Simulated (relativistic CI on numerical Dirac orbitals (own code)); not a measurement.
**Level scheme of Lr⁸⁰⁺**

Calculated at this level of theory: Dirac-Coulomb-Breit CI, KLI orbitals optimised for each configuration, QED by a radiative potential, unscaled Slater integrals (own radial code, finite nucleus).

CI space (outside the closed core [Ne]): 3s2.3p6.3d5, 3s2.3p5.3d6, 3s2.3p4.3d7, 3s.3p6.3d6, 3p6.3d7, 3s.3p5.3d7, 3s2.3p6.3d4.4s, 3s2.3p6.3d4.4p, 3s2.3p4.3d6.4s, 3s2.3p6.3d4.4d, 3s2.3p5.3d5.4s, 3s2.3p6.3d4.4f, 3s2.3p4.3d6.4p, 3s2.3p5.3d5.4p, 3s2.3p6.3d3.4s2, 3s.3p5.3d6.4s, 3s2.3p6.3d3.4s.4p, 3s.3p5.3d6.4p, 3s2.3p6.3d4.5s, 3s2.3p5.3d4.4s2, 3p6.3d6.4s, 3p6.3d5.4s2. Levels of other configurations are missing.

```
No.  Configuration  Term     J   E (Ry)   %  Next component (%)
 41    3s2.3p6.3d5    2G   9/2  75.3700  46               21 4F
 42    3s2.3p6.3d5    2D   5/2  75.9560  52               23 2F
 43    3s2.3p6.3d5    2G   7/2  76.3749  44               37 2F
 44    3s2.3p6.3d5    2S   1/2  77.0235  40               34 2P
 45    3s2.3p6.3d5    2D   3/2  79.0034  72               14 2P
 46    3p5.3d6(5D)   6F°  11/2  83.8079  46              20 2H°
 47    3p5.3d6(5D)   6F°   9/2  84.0606  37              19 4F°
 48    3p5.3d6(3G)   4H°  13/2  84.2004  67              23 4I°
 49    3p5.3d6(3H)   4I°  15/2  84.9653  64              36 2K°
 50    3p5.3d6(3P)   4P°   5/2  84.9875  24              17 2F°
 51    3p5.3d6(3F)   2D°   3/2  85.0182  30              26 4F°
 52    3p5.3d6(3F)   4F°   7/2  85.0419  33              20 6D°
 53    3p5.3d6(5D)   6D°   9/2  85.2059  23              21 4F°
 54    3p5.3d6(3G)   2F°   7/2  85.4442  35              18 4D°
 55    3p5.3d6(3H)   2I°  13/2  85.9094  46              43 4H°
 56    3p5.3d6(3P)   4P°   1/2  86.0765  35              25 4D°
 57    3p5.3d6(3G)   4G°  11/2  86.1097  41              26 4H°
 58    3p5.3d6(1F)   2G°   9/2  86.2220  33              28 4F°
 59    3p5.3d6(3D)   2P°   3/2  86.4257  25              25 4D°
 60    3p5.3d6(3P)   4D°   7/2  86.7095  30              17 2F°
 61    3p5.3d6(3P)   4D°   5/2  87.3180  20              17 2F°
 62    3p5.3d6(3F)   4G°   9/2  87.7254  36              33 2G°
 63    3p5.3d6(5D)   4D°   5/2  87.8927  42              14 4P°
 64    3p5.3d6(1S)   2P°   3/2  87.9007  33              26 4D°
 65    3p5.3d6(1G)   2H°  11/2  88.4881  59              25 4G°
 66    3p5.3d6(1F)   2F°   7/2  88.5903  41              23 2G°
 67    3p5.3d6(1F)   2F°   5/2  88.8121  26              21 2D°
 68    3p5.3d6(1D)   2F°   7/2  88.8814  24              24 4D°
 69    3p5.3d6(3P)   2D°   3/2  89.0816  41              15 4P°
 70    3p5.3d6(3D)   4P°   1/2  89.3207  33              27 4D°
 71    3p5.3d6(3F)   4D°   5/2  89.3356  29              22 4P°
 72    3p5.3d6(3H)   2H°  11/2  89.6731  47              26 2I°
 73    3p5.3d6(3F)   2F°   5/2  89.7355  32              23 2D°
 74    3p5.3d6(3G)   2G°   9/2  89.7441  32              20 4F°
 75    3p5.3d6(3G)   2F°   7/2  89.8454  30              26 4F°
 76    3p5.3d6(3F)   4D°   3/2  90.2077  22              19 2D°
 77    3p5.3d6(3F)   2G°   7/2  90.3918  32              27 2F°
 78    3p5.3d6(3F)   4D°   1/2  90.5897  38              34 2P°
 79    3p5.3d6(1F)   2G°   9/2  90.6051  60              17 4G°
 80    3p5.3d6(3D)   4P°   3/2  90.9172  32              22 2P°
 81    3p5.3d6(3D)   2D°   5/2  91.2234  26              21 4P°
 82    3p5.3d6(3H)   2G°   9/2  91.2310  40              29 2H°
 83    3p5.3d6(1D)   2F°   7/2  91.8639  35              21 4F°
 84    3p5.3d6(1G)   2F°   5/2  92.0549  38              27 2D°
 85    3p5.3d6(3P)   2D°   3/2  92.2360  34              24 2P°
```

Energies count from the lowest computed level; ° marks odd parity. Percentages are summed over parent terms; the parents shown are those of the largest component, closed shells are left out there.

The mean weight of the leading LS term, summed over parents, in these 45 levels is 38 %, and that of the leading jj configuration (from the same eigenvectors) 99 %, so jj coupling describes them better and the LS labels are nominal.

At this charge energies of transitions that change n are usually good to better than 1 %, and those within a shell (Δn = 0) to a few per cent.

LS names give the leading component of a level, which can be under half, so a name can repeat, a term be missing and a line seem to break the LS rules.

The calculation behind this took 13 s on one thread (processor not recorded).
